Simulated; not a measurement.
Calculated with an electronic-structure code (gas phase, PBE0-D4/def2-TZVP geometries, no zero-point term in ΔE). CBS: MP2 limit from def2 TZ/QZ plus the TZ coupled-cluster correction, frozen cores. This one scheme is used for every species. DFT in def2-TZVPP. One conformer a species, not always the lowest.

`[BH2][AlH][CH3]` + `C[SiH2]O` → `BO[SiH2]C` + `[CH3][AlH2]`  (cleavage of the B–Al bond)

`[BH2][AlH][CH3]`:

Cartesian coordinates in Å:
```
B -0.514 1.282 1.486
Al -0.037 0.552 -0.445
C 0.418 -1.320 -0.806
H -1.633 1.300 1.922
H 0.308 1.721 2.244
H -0.060 1.563 -1.683
H 0.523 -1.934 0.091
H -0.357 -1.776 -1.433
H 1.351 -1.387 -1.376
```

`C[SiH2]O`:

Cartesian coordinates in Å:
```
C -1.002 0.441 0.421
Si 0.662 0.125 -0.355
O 1.329 -1.305 0.133
H -1.386 1.416 0.108
H -0.931 0.438 1.511
H -1.733 -0.315 0.123
H 1.637 1.164 0.059
H 0.515 0.151 -1.840
H 0.911 -2.115 -0.160
```

`BO[SiH2]C`:

```xyz
11

B    -2.142    0.139   -0.708
O    -1.018    0.608   -0.138
Si    0.178   -0.122    0.759
C     1.798    0.093   -0.118
H    -2.431   -1.026   -0.605
H    -2.832    0.909   -1.315
H     0.193    0.550    2.082
H    -0.159   -1.561    0.935
H     2.610   -0.340    0.473
H     1.785   -0.402   -1.092
H     2.018    1.152   -0.273
```

`[CH3][AlH2]`:

```xyz
7

C     0.005    0.872    0.201
Al   -0.037   -1.026   -0.244
H    -0.662    1.124    1.029
H     1.018    1.153    0.516
H    -0.245    1.508   -0.652
H    -0.378   -2.112    0.867
H     0.300   -1.520   -1.717
```

| level | ΔE (eV) |
| --- | --- |
| LDA (SPW92) | -1.81 |
| B2PLYP | -1.86 |
| HF/def2-TZVPP | -1.90 |
| MP2/CBS(def2) | -1.86 |

Question: What does CCSD(T)/CBS give? (Estimate.)

Answer: Computed: -1.78 eV. The listed levels differ from it by -0.03, -0.08, -0.12, -0.08 eV.

Largest T1 diagnostic among the species: 0.012.

From BLYP to BHLYP (50 % exact exchange), in def2-TZVPP and without D4, ΔE moves by −0.07 eV. Leaving LDA and LC-ωPBE aside and taking each functional with its dispersion term where it has one, the values, not all of them listed here, spread over 0.21 eV, from B97M-V to revPBE-D4. LDA lies −0.12 eV from PBE without D4.

CCSD(T)/CBS has its own doubt, a few kJ/mol and more with outer-core shells, so smaller differences from it don't rank the levels.

Wall times of runs on species here (7 to 11 atoms): revPBE-D4/def2-TZVPP single point (4 runs), 1 to 3.1 s each; PBE-D4/def2-TZVPP single point (4 runs), 1.3 to 4.2 s each; LC-wPBE/def2-TZVPP single point (3 runs), 1.3 to 3.3 s each; B97M-V/def2-TZVPP single point (4 runs), 3.6 to 19 s each; CCSD(T)/def2-TZVPP single point (4 runs), 6 to 98 s each; PBE0-D4/def2-TZVP vibrational analysis (4 runs), 36 s to 2.1 min each. They ran on 2 threads of AMD EPYC 9R45 or Arm Neoverse V1 (where recorded). Some hosts were shared, and the program was a development build.
